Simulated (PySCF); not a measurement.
## C 1s core levels and what the atom is bonded to

Gas-phase molecules, one conformer each, relaxed by PBE0-D3(BJ)/def2-SVP with no frequency check. Core levels by delta-SCF with SCAN, pcX-2 on the ionised atom and pcseg-1 elsewhere, spin-free X2C; energies from the vacuum level.

```csv
structure (SMILES),C bonded to,mean electronegativity of these (Pauling),C 1s (eV)
C[BH-]1[NH2+][BH2-][NH2+][BH2-][NH2+]1,1 B + 3 H,2.16,289.36
[GeH3][CH2][O][GeH3],1 Ge + 1 O + 2 H,2.46,?
C[O][Ga]([OH])[OH],1 O + 3 H,2.51,292.46
CC(O)(C[SiH3])O[SiH3],2 C + 2 O,2.99,293.77
CC(O)(O)O,1 C + 3 O,3.22,295.34
CC(F)(N[SiH3])O[SiH3],1 C + 1 F + 1 N + 1 O,3.25,295.31
OC(O)(O)N[SiH3],1 N + 3 O,3.34,296.27
OC(O)(F)C[SiH3],1 C + 1 F + 2 O,3.35,296.22
```

Q: Fit a straight line to the complete rows and predict the core level of C in [GeH3][CH2][O][GeH3], bonded to 1 Ge + 1 O + 2 H.

A: E = 278.326 + 5.305·χ (7 points, rms 0.41 eV, correlation 0.984). At 2.46 this gives 291.38 eV; the calculation itself gave 291.70 eV, so the fit is off by 0.32.

For scale, for [GeH3][CH2][O][GeH3]: the job took 17 s on 1 thread of Arm Neoverse V1 (aarch64), shared host, peak memory 0.46 GiB, launched as `OMP_NUM_THREADS=1 python cluster_run.py task.json out`.
